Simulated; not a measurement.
Results of a calculation; reference values are marked as such.
All-electron atom: neutral holmium in [Xe] 4f11 6s2 (the NIST ground configuration). Code: a radial shooting solver on a logarithmic mesh with Libxc functionals. Model: Dirac Kohn-Sham, BLYP, spin-unpolarised, spherical densities, point nucleus; open shells fill j = l - 1/2 first.

Unscreened Slater integrals over Kohn-Sham orbitals (cm^-1). Large and small components are both included.

| integral | value |
|---|---|
| F0(4f7/2,4f7/2) | 241850 |
| F2(4f7/2,4f7/2) | 110780 |
| F4(4f7/2,4f7/2) | 68774 |
| F6(4f7/2,4f7/2) | 49281 |
| F0(4f7/2,4f5/2) | 244590 |
| F2(4f7/2,4f5/2) | 112260 |
| F4(4f7/2,4f5/2) | 69728 |
| G2(4f7/2,4f5/2) | 111980 |
| G4(4f7/2,4f5/2) | 69563 |
| G6(4f7/2,4f5/2) | 49859 |
| F0(4f7/2,6s1/2) | 64307 |
| G3(4f7/2,6s1/2) | 2265.0 |
| F0(4f7/2,5p3/2) | 151750 |
| F2(4f7/2,5p3/2) | 51221 |
| G2(4f7/2,5p3/2) | 28190 |
| G4(4f7/2,5p3/2) | 21187 |
| F0(4f5/2,4f5/2) | 247400 |
| F2(4f5/2,4f5/2) | 113790 |
| F4(4f5/2,4f5/2) | 70722 |
| F0(4f5/2,6s1/2) | 64402 |
| G3(4f5/2,6s1/2) | 2136.5 |
| F0(4f5/2,5p3/2) | 152570 |
| F2(4f5/2,5p3/2) | 50840 |
| G2(4f5/2,5p3/2) | 27402 |
| G4(4f5/2,5p3/2) | 20703 |
| F0(6s1/2,6s1/2) | 49011 |
| F0(6s1/2,5p3/2) | 61874 |
| G1(6s1/2,5p3/2) | 4696.4 |
| F0(5p3/2,5p3/2) | 126910 |
| F2(5p3/2,5p3/2) | 67744 |

The run behind this needed 0.2 s (wall time) on one thread (processor not recorded).
